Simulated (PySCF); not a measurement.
Ga(H)(OH)2(OH2) (GaH5O3), SMILES O.[OH][GaH][OH] (of its parts, which are bonded in the computed structure), neutral, multiplicity 1. Atoms are numbered in the order given.

```xyz
9

Ga     0.3134     0.3583     0.0000
H      1.7570     0.9435     0.0000
O     -0.7182     0.2541     1.4907
H     -0.4372     0.7704     2.2513
O     -0.7182     0.2541    -1.4907
H     -0.4372     0.7704    -2.2513
O      0.2075    -1.7587     0.0000
H     -0.3829    -1.7947    -0.7754
H     -0.3829    -1.7947     0.7754
```
Charge 0, spin multiplicity 1.

Geometry: ωB97X-D3(BJ)/def2-SVP. Other conformers were not sampled.

Level of theory: TDDFT-PBE0/def2-SVPD run with PySCF.

Vertical excitations. The molecule is in vacuum. State labels are in the subgroup Cs.

```tsv
state	symmetry	energy (eV)	λ (nm)	f	main pairs
S1	A"	6.80	182	0.012	HOMO−1→LUMO 90 %
S2	A'	6.93	179	0.089	HOMO→LUMO 86 %
S3	A'	7.29	170	0.004	HOMO→LUMO+1 90 %
S4	A'	7.41	167	0.083	HOMO−2→LUMO 41 %, HOMO−1→LUMO+2 38 %, HOMO→LUMO 12 %
S5	A"	7.42	167	0.011	HOMO−1→LUMO+1 45 %, HOMO→LUMO+2 39 %, HOMO−3→LUMO 9 %
S6	A"	7.74	160	0.081	HOMO−1→LUMO+1 48 %, HOMO→LUMO+2 31 %, HOMO−3→LUMO 15 %
S7	A'	7.77	160	0.033	HOMO−1→LUMO+2 49 %, HOMO−2→LUMO 46 %
S8	A"	7.94	156	0.000	HOMO−3→LUMO 62 %, HOMO→LUMO+2 22 %
S9	A'	8.06	154	0.064	HOMO−2→LUMO+1 75 %, HOMO→LUMO+3 16 %
S10	A"	8.17	152	0.013	HOMO−2→LUMO+2 71 %, HOMO−1→LUMO+3 12 %
T1	A'	6.44	193	0	HOMO→LUMO 78 %
T2	A"	6.48	191	0	HOMO−1→LUMO 79 %
T3	A'	6.84	181	0	HOMO−2→LUMO 50 %, HOMO−1→LUMO+2 24 %, HOMO→LUMO+1 13 %
T4	A'	7.02	177	0	HOMO→LUMO+1 72 %
```
Triplets are in the Tamm–Dancoff approximation, which puts them higher than full response would, so one can lie above its singlet here.
